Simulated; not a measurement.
A made-up structure of CH3OSSi (charge -1), closed shell:

```xyz
7
angstrom
O -1.0469 1.0592 -0.9727
Si -0.0949 0.9680 0.4199
C 0.7450 -0.6376 0.3362
S 0.9441 -1.5043 -1.0886
H -0.8192 0.2790 -1.5087
H 1.6683 -2.6094 -1.4108
H 1.3074 -0.9795 1.2116
```

It is relaxed with PBE-D4/def2-SVPD and then PBE0-D4/def2-TZVPD. Atoms count as bonded within 1.22 times the sum of their covalent radii (H–H: 0.88 Å). The end point is not checked to be a true minimum.

(1) Does its bonding change? (Judge from chemistry; the calculation decides.)

Results:

(1) The calculation gives: No: no bond forms or breaks.

Where it ends: The first stage lowers the energy by 1.22 eV in 20 steps. It ends as CH₃OSSi ([OH][Si][CH][SH]), total charge -1:
| atom | x (Å) | y (Å) | z (Å) |
| --- | --- | --- | --- |
| O1 | -0.7560 | 0.9957 | -1.1144 |
| Si2 | -0.0301 | 0.8950 | 0.4195 |
| C3 | 0.7095 | -0.7187 | 0.4356 |
| S4 | 0.5132 | -1.9014 | -0.8576 |
| H5 | -0.6120 | 0.1557 | -1.5823 |
| H6 | 1.6320 | -1.7549 | -1.6186 |
| H7 | 1.2473 | -1.0958 | 1.3047 |

Labels in which every atom is bracketed show which atoms are joined, not bond orders.

For scale, one of the runs: PBE0-D4/def2-TZVPD relaxation, 193 basis functions, launched by `dft run in.yaml --threads 2 --pin off --events-out ev --progress --plain --max-ram 4352MiB`. Hardware: 2 CPU threads of an Intel Xeon Platinum 8259CL, shared host. Wall time about 63 s.
